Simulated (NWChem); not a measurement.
C4H3NO; SMILES N#CC1=CCO1

```xyz
9

N     -0.0474    -2.6557     0.0000
C      0.0078    -1.4979     0.0000
C      0.0975    -0.0777     0.0000
C      1.0615     0.8633     0.0000
C     -0.0666     1.8527     0.0000
O     -1.0032     0.7404     0.0000
H      2.1466     0.8913     0.0000
H     -0.1950     2.4664     0.9054
H     -0.1950     2.4664    -0.9054
```
Atoms are numbered in this order, from 1.

All runs: NWChem. Coordinates come from a PBE0/def2-SVP optimisation.

For level BLYP/def2-TZVP:

```
Quantity                     Result
---------------------------  ------
highest occupied level (eV)   -6.14
orbital gap (eV)               3.77
```

**Question.** How do the values read with level PW6B95/def2-TZVP instead?

**Answer.** 
| Property | Result |
|---|---|
| highest occupied level (eV) | -7.60 |
| orbital gap (eV) | 6.07 |
